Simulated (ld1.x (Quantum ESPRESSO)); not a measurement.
# Plane-wave convergence, ultrasoft potential for astatine

* Element: At
* Generator: ld1.x (Quantum ESPRESSO) 7.5
* Type: ultrasoft
* Functional: PBE
* Relativity: scalar-relativistic
* Frozen core: [Xe] 4f14
* Valence charge: 17
* Reference configuration: 5d10 6s2 6p5
* Partial waves: 6s (bound): rcut 1.20, rcutus 1.70 bohr; 6s channel at -1.1 Ry: rcut 1.20, rcutus 1.70 bohr; 6p (bound): rcut 1.40, rcutus 1.95 bohr; 6p channel at 3.45 Ry: rcut 1.40, rcutus 1.95 bohr; 5d (bound): rcut 0.90, rcutus 1.20 bohr; 5d channel at -0.45 Ry: rcut 0.90, rcutus 1.20 bohr
* Local potential: all-electron potential smoothed inside 1.20 bohr (lloc = -1)
* Core correction: Bessel-smoothed model core inside 0.80 bohr
* Augmentation charge: PSQ, inside the norm-conserving radii

The pseudo-atom Hamiltonian at the reference potential is diagonalised in spherical Bessel functions j_l(qr) that vanish at 20 bohr, with q² up to the cutoff. All-electron valence levels (Ry): 6s -1.4240, 6p -0.4900, 5d -2.9123.

Problem. How do the lowest levels (Ry) of each channel move with the cutoff, and are there ghosts?

Solution.

| cutoff (Ry) | s #1 | s #2 | s #3 | p #1 | p #2 | p #3 | d #1 | f #1 | Σ f·Δε (mRy) |
| --- | --- | --- | --- | --- | --- | --- | --- | --- | --- |
| 8 | -3.5163 | -1.2353 | -0.0378 | -0.4814 | 0.0258 | 0.1179 | -0.3841 | 0.1138 | 25703.8 |
| 15 | -12.2259 | -1.4220 | -0.0517 | -0.4894 | 0.0254 | 0.1173 | -1.1424 | 0.1138 | 17706.8 |
| 30 | -21.2313 | -1.4237 | -0.0519 | -2.9414 | -0.4900 | 0.0254 | -2.3599 | 0.1138 | 5526.4 |
| 45 | -24.3333 | -1.4239 | -0.0519 | -6.5544 | -0.4900 | 0.0254 | -2.8066 | 0.1138 | 1058.4 |
| 70 | -25.1856 | -1.4240 | -0.0520 | -7.9147 | -0.4900 | 0.0254 | -2.9100 | 0.1138 | 24.5 |
| 100 | -25.2717 | -1.4240 | -0.0520 | -8.1645 | -0.4900 | 0.0254 | -2.9117 | 0.1138 | 7.5 |
| 160 | -25.2813 | -1.4240 | -0.0520 | -8.1851 | -0.4900 | 0.0254 | -2.9123 | 0.1138 | 1.2 |
| 230 | -25.2815 | -1.4240 | -0.0520 | -8.1853 | -0.4900 | 0.0254 | -2.9124 | 0.1138 | 0.3 |
| 400 | -25.2816 | -1.4240 | -0.0520 | -8.1853 | -0.4900 | 0.0254 | -2.9124 | 0.1138 | 0.0 |

Result: ghost states, extra bound levels that the all-electron valence spectrum of the same l lacks: s at -344.0 eV, p at -111.4 eV (a true bound ghost makes a file unfit for plane-wave use); 10 mRy is reached at 80 Ry and 1 mRy at 180 Ry.

The calculation behind this took 3.7 s (wall time) on one thread (processor not recorded).
